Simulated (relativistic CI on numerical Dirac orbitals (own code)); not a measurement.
Ac XXX: sensitivity of the levels to the model

Base calculation: Dirac-Coulomb-Breit CI, orbitals from a KLI potential per configuration, a model potential for QED, unscaled Slater integrals.

Configuration list (outside the closed core [Kr]): 4d10 4f14, 4d10 4f13 5s, 4d10 4f12 5s2, 4d10 4f13 5p, 4d10 4f12 5s 5p, 4d10 4f12 5p2, 4d10 4f13 5d, 4d10 4f12 5s 5d, 4d9 4f13 5s2, 4d10 4f12 5p 5d, 4d9 4f14 5s, 4d10 4f13 5f, 4d9 4f13 5s 5p, 4d10 4f13 6s, 4d10 4f12 5d2, 4d9 4f14 5p. Levels of other configurations are missing.

The lowest level and the first level of each name with at least 55 % of one term (blank where a level has no safe partner in the second run):

```
                Level  Base (cm⁻¹)  Shift (cm⁻¹)
       4d10 4f14 1S_0            0             0
   4d10 4f13 5s 3F°_4       964095       +854432
   4d10 4f13 5s 3F°_2      1037642       +780885
    4d10 4f13 5p 3D_3      1469481       +756182
    4d10 4f13 5p 3G_3      1544961       +693047
    4d10 4f13 5p 3G_5      1947849       +290159
    4d10 4f13 5p 3F_4      1971966              
   4d10 4f12 5s2 3H_6      1988794      +1720549
   4d10 4f12 5s2 3F_4      2002075              
    4d10 4f13 5p 3D_1      2008701       +216962
   4d10 4f12 5s2 3H_5      2058526      +1650817
   4d10 4f12 5s2 3F_3      2076690      +1649994
   4d10 4f12 5s2 3P_0      2108147      +1682049
   4d10 4f12 5s2 3P_2      2114292              
   4d10 4f12 5s2 1I_6      2126699      +1658312
   4d10 4f12 5s2 3H_4      2139831              
   4d10 4f12 5s2 3P_1      2141112      +1649084
   4d10 4f12 5s2 1S_0      2278729      +1617496
4d10 4f12 5s 5p 5D°_1      2582823
```

At this charge energies of transitions that change n are usually good to better than 1 %, and those within a shell (Δn = 0) to a few per cent.

Question: One thing was changed in a second run, which moved the levels as shown. Which?
A. non-relativistic limit
B. QED terms removed
C. configuration mixing switched off
D. Breit term removed
E. P86 correlation estimate

Answer: A. Non-relativistic limit. Without relativity the fine structure collapses and s electrons lose their extra binding.

LS names give the leading component of a level, which can be under half, so a name can repeat, a term be missing and a line seem to break the LS rules.

Of two timed runs behind this, the shorter took 1.1 s of wall time and the longer 1.7 s, on one thread (processor not recorded).
